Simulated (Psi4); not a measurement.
The Psi4 input:
```
memory 2 GB

molecule {
1 1
  C    -0.88185762    0.00899774   -0.07418618
  O    -0.71974313   -1.14547322    0.45674714
  O     0.05802829    0.77784465   -0.34442084
  H    -1.87588460    0.39555666   -0.32671543
  C     1.43664404    0.47811999   -0.10026343
  H     1.82407913    1.26580014    0.54905631
  H     1.57697924   -0.50273413    0.35103154
  H     1.95211849    0.54352817   -1.06056024
  H    -1.51229206   -1.68382867    0.63527512
}

set basis sto-3g

energy('dlpno-mp2')
print_variables()
```

Q: What MP2 correlation energy does DLPNO-MP2/STO-3G (Psi4) give?

A: -0.2057 Eh

Q: What number of basis functions does DLPNO-MP2/STO-3G give?

A: 25

Q: What total energy does DLPNO-MP2/STO-3G give?

A: -225.3898 Eh

Q: What nuclear repulsion energy does DLPNO-MP2/STO-3G give?

A: 131.0713 Eh
